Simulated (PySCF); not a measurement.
All values are calculated (PySCF 2.14): NMR shieldings at PBE0/pcSseg-1/GIAO, geometry from GFN2-xTB. Non-relativistic Hamiltonian, isolated molecule, equivalent nuclei averaged, a single conformation.

References, each an isolated molecule treated in the same way: TMS for 1H (31.72 ppm) and 13C (186.93 ppm). Shifts are as computed. Against solution values, carbons near 30 ppm lie about +3 ppm off and those near 130 ppm about +5 ppm; carbons on Cl a further +6 ppm. Of 1211 compounds with measured shifts, 218 miss one by over three times the rms of a fit or turn the order of signals round; such compounds aren't used in these exercises. Carbons bonded to Cl come out too deshielded.

Problem. Order these molecules by the shift of their most deshielded carbon-bound hydrogen, lowest δ first.
A. CC1=C[C@@]2(C)C=C[C@@H]12
B. ClC(Cl)[C@@]12C[C@H](Cl)C[C@@H]1C2
C. C=Cc1ccccc1OC(F)F

Solution. B (6.13 ppm, hydrogen on an sp3 CH bonded to 2 Cl), A (6.95 ppm, hydrogen on an alkene CH), C (8.02 ppm, hydrogen on an aromatic CH).

Problem. Order these molecules by the shift of their most shielded carbon, lowest δ first.
A. FC(F)c1cccc2c1COC2
B. CC1=C[C@@]2(C)C=C[C@@H]12
C. C=Cc1ccccc1OC(F)F

Solution. B (17.7 ppm, methyl carbon), A (78.0 ppm, sp3 CH2 bonded to O, on an aromatic ring), C (123.6 ppm, terminal =CH2 carbon).

Problem. How many 13C and 1H signals does each give (equivalence by symmetry and fast rotation, but not about amide C–N or C=N bonds)? `CC1=C[C@@]2(C)C=C[C@@H]12`, `ClC(Cl)[C@@]12C[C@H](Cl)C[C@@H]1C2`, `FC(F)c1cccc2c1COC2`, `C=Cc1ccccc1OC(F)F`

Solution. CC1=C[C@@]2(C)C=C[C@@H]12: 8 C, 6 H; ClC(Cl)[C@@]12C[C@H](Cl)C[C@@H]1C2: 7 C, 9 H; FC(F)c1cccc2c1COC2: 9 C, 6 H; C=Cc1ccccc1OC(F)F: 9 C, 8 H.

Time and hardware: 4 timed runs behind this (PBE0/pcSseg-1 NMR shielding; inputs of 18 to 20 atoms) needed 27 to 94 s of wall time each, on one thread of Arm Neoverse V1 (where recorded). Some hosts were shared with other jobs.
